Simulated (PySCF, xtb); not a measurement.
C2H4BFO2, SMILES [C@H]1(O)B(OC1)F. Other conformers were not sampled.

Harmonic wavenumbers (cm⁻¹) from GFN2-xTB in xtb at its own minimum, in rising order: 154, 174, 310, 329, 433, 583, 598, 767, 903, 986, 1021, 1102, 1107, 1129, 1154, 1207, 1252, 1337, 1393, 1456, 2962, 2984, 2992, 3552.

Q: What does PySCF with PBE-D3(BJ)/def2-SVP give at its own minimum? (Estimate from the structure and the level; the computed values follow.)

A: 143, 173, 240, 332, 441, 596, 626, 764, 861, 925, 986, 1080, 1121, 1130, 1152, 1238, 1297, 1373, 1420, 1494, 2984, 2995, 3061, 3719. Paired by order, the mean absolute difference is 31 cm⁻¹ and the zero-point energies are 42.7 and 43.1 kcal/mol.
